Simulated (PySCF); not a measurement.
# Curvature of the energy in the electron number along the noble gases, charge +2

Calculated with PySCF 2.14, in def2-TZVPPD, non-relativistic, def2-TZVPPD with the def2 core potential (28 electrons), ECP, def2-TZVPPD with the def2 core potential (60 electrons), ECP: one orbital is emptied in steps, and each cell gives the departure of E from the straight line at half an electron, in eV (from a cubic fit). The exact functional gives zero.

```tsv
species	orbital	LDA	PBE	r2SCAN	PBE0	BHandHLYP	LC-wPBE	wB97X	UHF
Ne²⁺	2p beta	-2.88	-2.82	-2.49	-1.98	-1.19	-1.41	-1.33	0.54
Ar²⁺	3p beta	-1.69	-1.63	-1.49	-1.16	-0.74	-0.42	-0.53	0.25
Kr²⁺	4p beta	-1.46	-1.40	-1.29	-1.00	-0.66	-0.27	-0.44	0.19
Xe²⁺	5p beta	-1.23	-1.19	-1.08	-0.85	-0.57	-0.15	-0.33	0.16
Rn²⁺	6p beta	-1.16	-1.12	-1.00	-0.81	-0.54	-0.11	-0.30	0.15
```

Q: How does the mean departure depend on the functional?

A: LDA -1.68 eV; PBE -1.63 eV; r2SCAN -1.47 eV; PBE0 -1.16 eV; BHandHLYP -0.74 eV; LC-wPBE -0.47 eV; wB97X -0.59 eV; UHF 0.26 eV. Semilocal functionals are convex (delocalisation error), Hartree-Fock is concave or straight, and exact exchange removes curvature roughly in proportion to its share, so among the functionals the range-separated hybrids usually come closest to zero.

No spin-orbit coupling is included.

Run times: 40 timed runs behind this took 0.14 to 13 s of wall time each (median 3.2 s), on one thread of various Arm Neoverse and Intel Xeon processors. The hosts were shared with other jobs.
